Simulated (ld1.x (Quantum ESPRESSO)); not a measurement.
## Scattering properties, ultrasoft potential for vanadium

ld1.x (Quantum ESPRESSO) 7.5 input, shortened:

```
&input
   title='V', zed=23., rel=1, dft='PBE', iswitch=3,
   config='[Ar] 3d3.5 4s1.5 4p0 4f-2'
 /
 &inputp
   pseudotype=3, tm=.true., lloc=-1, rcloc=1.20,
   nlcc=.false.,
   which_augfun='PSQ', rmatch_augfun_nc=.true.
 /
8
3S  1  0   2.00   0.00  1.35  1.60  0.0
4S  2  0   1.50   0.00  1.35  1.60  0.0
3P  2  1   6.00   0.00  1.55  2.00  0.0
4P  3  1   0.00   0.00  1.55  2.00  0.0
3D  3  2   3.50   0.00  2.10  2.55  0.0
3D  3  2   0.00   0.10  2.10  2.55  0.0
4F  4  3  -2.00   0.10  1.35  1.80  0.0
4F  4  3  -2.00   2.60  1.35  1.80  0.0
 &test
   configts(1)='3s2 3p6 3d3.5 4s1.5 4p0'
 /
```

The phase is arctan(r·u′/u) with u = r·R(r), unwrapped; energies in Ry, scanned from -7 to 5 Ry. A pole is an energy at which the radial function vanishes at the test radius. The pseudo phase is shifted by a multiple of π to meet the all-electron one at the reference energy, and phase errors are pseudo minus all-electron; the curves can meet again beyond the range given. Levels narrower than the energy grid can be missing from the lists of poles.

```json
{"channel": "s", "radius (bohr)": "2.74", "reference energy (Ry)": "-0.31", "poles, all-electron": "-5.00, 1.79", "poles, pseudo": "-5.00, 1.79", "unbroken range about the reference energy with phases within 0.05 rad": "below 4.9", "phase error 1 Ry above the reference energy (rad)": "+0.000"}
{"channel": "p", "radius (bohr)": "2.74", "reference energy (Ry)": "-0.09", "poles, all-electron": "-3.06, 2.68", "poles, pseudo": "-3.06, -1.81, 1.94", "unbroken range about the reference energy with phases within 0.05 rad": "-1.5 to 0.4", "phase error 1 Ry above the reference energy (rad)": "-0.095"}
{"channel": "d", "radius (bohr)": "2.74", "reference energy (Ry)": "-0.26", "poles, all-electron": "-0.06, 4.12", "poles, pseudo": "-0.06, 2.22", "unbroken range about the reference energy with phases within 0.05 rad": "below 1.0", "phase error 1 Ry above the reference energy (rad)": "-0.008"}
{"channel": "f", "radius (bohr)": "2.74", "reference energy (Ry)": "0.10", "poles, all-electron": "4.19", "poles, pseudo": "4.19", "unbroken range about the reference energy with phases within 0.05 rad": "the whole range", "phase error 1 Ry above the reference energy (rad)": "+0.000"}
```

The ghost test of this file was not conclusive. Its overlap operator is not positive definite in a basis up to 400 Ry (lowest eigenvalue p -2.06, f -0.87), so the file is unfit for use: the generalised eigenproblem breaks down once the basis is large enough, and its test numbers describe a broken file.

Phases in the s channel:

```tsv
E (Ry)	all-electron	pseudo
-7.00	1.423	1.423
-6.74	1.420	1.420
-6.48	1.416	1.416
-6.22	1.412	1.412
-5.96	1.407	1.407
-5.70	1.402	1.402
-5.44	1.394	1.394
-5.18	1.376	1.376
-4.92	-1.716	-1.716
-4.66	-1.746	-1.746
-4.40	-1.757	-1.757
-4.14	-1.766	-1.766
-3.88	-1.775	-1.775
-3.62	-1.784	-1.784
-3.36	-1.795	-1.795
-3.10	-1.808	-1.808
-2.84	-1.822	-1.822
-2.58	-1.840	-1.840
-2.32	-1.861	-1.861
-2.06	-1.887	-1.887
-1.80	-1.921	-1.921
-1.54	-1.966	-1.966
-1.28	-2.030	-2.030
-1.02	-2.129	-2.129
-0.76	-2.296	-2.296
-0.50	-2.612	-2.612
-0.24	-3.196	-3.196
0.02	-3.836	-3.836
0.28	-4.210	-4.209
0.54	-4.404	-4.404
0.80	-4.517	-4.516
1.06	-4.590	-4.590
1.32	-4.644	-4.643
1.58	-4.684	-4.684
1.84	-4.718	-4.718
2.10	-4.748	-4.747
2.36	-4.775	-4.774
2.62	-4.801	-4.800
2.88	-4.828	-4.827
3.14	-4.857	-4.855
3.40	-4.889	-4.887
3.66	-4.928	-4.926
3.92	-4.978	-4.973
4.18	-5.045	-5.038
4.44	-5.145	-5.133
4.70	-5.312	-5.288
4.96	-5.624	-5.571
```

The run behind this took 1.7 s on one thread (processor not recorded).
